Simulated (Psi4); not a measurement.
C$_{2}$H$_{9}$AlN (SMILES [CH3][Al+]([CH3])<-[NH3]), charge +1, singlet, at a GFN2-xTB geometry (such geometries of metal compounds can be far from the true shape).

Here is a job for Psi4.
```
memory 2 GB

molecule {
1 1
  Al    0.01199329    0.34667919    0.08755376
  C     1.48758980    0.97761759   -1.04554454
  H     2.45137424    0.54729738   -0.74320267
  H     1.60350287    2.06685546   -1.00634165
  H     1.33428592    0.71009673   -2.09994981
  C    -1.44310664    0.44948260    1.40355889
  H    -2.37780839    0.02622469    1.01099351
  H    -1.66067687    1.48159817    1.70148486
  H    -1.20536768   -0.09981917    2.32396150
  N    -0.05153868   -1.66689595   -0.41781603
  H    -0.72496371   -1.85202661   -1.16430651
  H    -0.33018681   -2.25999863    0.36733153
  H     0.84779964   -2.02138680   -0.75154347
}

set basis 6-31g
set reference uks

energy('pbe0')
print_variables()
```

### Question
What does this run give for the nuclear repulsion energy, total energy, number of basis functions?

### Answer

```json
{
 "nuclear_repulsion_energy": "158.7103 Eh",
 "total_energy": "-378.284460 Ha",
 "number_of_basis_functions": "58"
}
```
